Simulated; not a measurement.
The numbers below are computed, except where a source is named.
All-electron atom: No4+ in [Rn] 5f12 (the NIST ground configuration). Code: a radial shooting solver on a logarithmic mesh with Libxc functionals. Model: scalar-relativistic Kohn-Sham, r2SCAN, spin-polarised, spherical densities, finite nucleus; open shells are filled with parallel spins first (spin-orbit coupling, left out, can overturn this in heavy ions); meta-GGA in the generalised Kohn-Sham scheme; Fermi nuclear charge, rms radius 5.9 fm (estimated from 0.836 A^(1/3) + 0.57 fm).

Radial electron density D(r) = 4 pi r^2 rho(r):

```
   r/bohr * D(r) (the largest magnitude, 205, reaches the edge; | marks zero)
 0.001354 |              *
 0.001806 |                   *
 0.002428 |                        *
 0.003239 |                               *
 0.004319 |                                    *
 0.005807 |                                        *
 0.007746 |                                        *
  0.01033 |                                     *
  0.01389 |                                  *
  0.01853 |                                     *
  0.02471 |                                              *
  0.03322 |                                                      *
  0.04431 |                                                    *
  0.05909 |                                            *
  0.07945 |                                               *
    0.106 |                                                      *
   0.1413 |                                          *
     0.19 |                                   *
   0.2534 |                                        *
    0.338 |                           *
   0.4508 |              *
   0.6061 |              *
   0.8085 |         *
    1.078 |     *
     1.45 |  *
    1.934 |*
    2.579 *
    3.467 *
    4.625 *
```

D(r) has 5 maxima, at r = 0.00682, 0.0363, 0.103, 0.247, 0.560 bohr, and minima at 0.0146, 0.0640, 0.178, 0.500 bohr, inside which lie 1.81, 10.67, 30.22, 63.39 electrons.

Run time: the run behind this took 0.34 s of wall time on one thread (processor not recorded).
